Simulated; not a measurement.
Reactions of C2H4S (`CC=S`).

Gas-phase electronic energies from the program, PBE0-D4/def2-TZVP geometries. CCSD(T)/CBS is the MP2 limit (def2-TZVPP, def2-QZVPP) plus CCSD(T) − MP2 in def2-TZVPP, frozen cores. This one scheme is used for every species, atoms too. Functionals use def2-TZVPP. No spin–orbit coupling; open shells (•) take unrestricted orbitals. Spin–orbit coupling would lower the free atoms: a little for C, S. def2 core potentials past Kr. For Sn outer-core shells are correlated without core-valence functions, so the limit isn't a true one: a few kJ/mol of doubt a bond, and 10 to 20 or more in all where bonds break to atoms. One conformer a species, not always the lowest.

```tsv
reaction	CCSD(T)/CBS(def2) (eV)
`CC=S` + `[OH][SnH]([Cl])[Cl]` → `C[O][SnH]([Cl])[Cl]` + `C=S`	0.83
`CC=S` → 2 C• + 4 H• + S•	27.12
`CC=S` + `C[SiH](O)Cl` → `C[SiH](Cl)OC=S` + CH₄	?
`CC=S` + `C[O][Sn]([OH])([O]C)[O]C` → `C[O][Sn]([O]C)([O]C)[O]C` + `C=S`	?
`CC=S` + `O[SiH](F)[SiH3]` → `F[SiH]([SiH3])OC=S` + CH₄	0.15
`CC=S` → `C=S` + `[CH2]` (triplet)	4.77
```

Fill in the missing values. (An estimate is asked.)

Computed: `CC=S` + `C[SiH](O)Cl` → `C[SiH](Cl)OC=S` + CH₄: +0.09 eV; `CC=S` + `C[O][Sn]([OH])([O]C)[O]C` → `C[O][Sn]([O]C)([O]C)[O]C` + `C=S`: +0.90 eV.

Largest T1 diagnostic: 0.016, for `C=S`.

Wall times of runs on species here: PBE0-D4/def2-TZVP vibrational analysis (8 runs), 1.7 s to 5 min each. They ran on 2 to 4 threads of AMD EPYC 7R13 or Arm Neoverse V1 (where recorded). Some shared hosts; development build.
